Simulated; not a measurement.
Task: Species: the thorium ion Th37+. Configuration: [Kr] 4d10 4f7 (the NIST ground configuration). Calculated with a radial shooting solver on a logarithmic mesh with Libxc functionals: non-relativistic Kohn-Sham, TPSS, spin-polarised, spherical densities, point nucleus; open shells are filled with parallel spins first (spin-orbit coupling, left out, can overturn this in heavy ions); meta-GGA in the generalised Kohn-Sham scheme; relativity is left out, which matters for an element this heavy. Some entries of the table are withheld. Estimate them.

orbital  occ.  eigenvalue (hartree)  <r^2> (bohr^2)
1s down     1             -3578.425       0.0003770
1s up       1             -3578.424       0.0003770
2s up       1             -658.6129        0.005800
2s down     1             -658.5981        0.005800
2p up       3             -638.1838        0.004263
2p down     3             -638.1746        0.004263
3s up       1             -201.2165         0.03477
3s down     1             -200.7621         0.03468
3p up       3             -191.3860         0.03175
3p down     3             -190.9738         0.03167
3d up       5             -173.1371         0.02408
3d down     5             -172.8371         0.02399
4s up       1                   (1)          0.1450
4s down     1                   (2)          0.1456
4p up       3             -78.10475          0.1440
4p down     3             -77.63260          0.1447
4d up       5             -69.81908             (3)
4d down     5             -69.30672             (4)
4f up       7             -58.82985          0.1195
4f down     0             -58.20691          0.1207

Result: 
(1) 4s up eigenvalue (hartree): -82.62928
(2) 4s down eigenvalue (hartree): -82.17047
(3) 4d up <r^2> (bohr^2): 0.1386
(4) 4d down <r^2> (bohr^2): 0.1395

Time and hardware: the run behind this took 0.17 s on one thread (processor not recorded).
